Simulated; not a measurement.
Species: Bk. Configuration: [Rn] 5f8 6d1 7s2 (not the ground configuration). Method: Dirac Kohn-Sham, PBE, spin-unpolarised, spherical densities, finite nucleus; open shells are shared between the two j in proportion to 2j + 1; Fermi nuclear charge, rms radius 5.82 fm (estimated from 0.836 A^(1/3) + 0.57 fm); computed with a radial shooting solver on a logarithmic mesh with Libxc functionals.

Normalised radial functions P(r) = r R(r) (large component), r in bohr:

```
   r/bohr * 6p1/2, o 6p3/2, + 7s1/2 (the largest magnitude, 0.899, reaches the edge; | marks zero, & curves that meet)
  0.00218                             o&
 0.003524                             o&
 0.005695                             |&*
 0.009203                             |+o *
  0.01487                             +  o *
  0.02404                           + |    o*
  0.03884                           + |  *o
  0.06277                         *  o|+
   0.1014                      &      |  +
   0.1639                            +o    *
   0.2649                          +  |        *o
   0.4282                *     o      |    +
    0.692                   o     *   +
    1.118                     +       |                  o       *
    1.807                             |    +                *  o
    2.921                             |    *   o       +
     4.72                             *o           +
    7.628                             &  +
    12.33                             &
```

6p1/2: eigenvalue -36.266 eV, 4 radial nodes at r = 0.0477, 0.142, 0.328, 0.732 bohr, <r> = 1.47 bohr, 90 % of the charge inside 2.12 bohr. 6p3/2: eigenvalue -23.600 eV, 4 radial nodes at r = 0.0583, 0.163, 0.371, 0.829 bohr, <r> = 1.73 bohr, 90 % of the charge inside 2.51 bohr. 7s1/2: eigenvalue -4.606 eV, 6 radial nodes at r = 0.0140, 0.0582, 0.150, 0.326, 0.685, 1.58 bohr, <r> = 3.78 bohr, 90 % of the charge inside 5.57 bohr.

The run behind this took 0.21 s of wall time on one thread (processor not recorded).
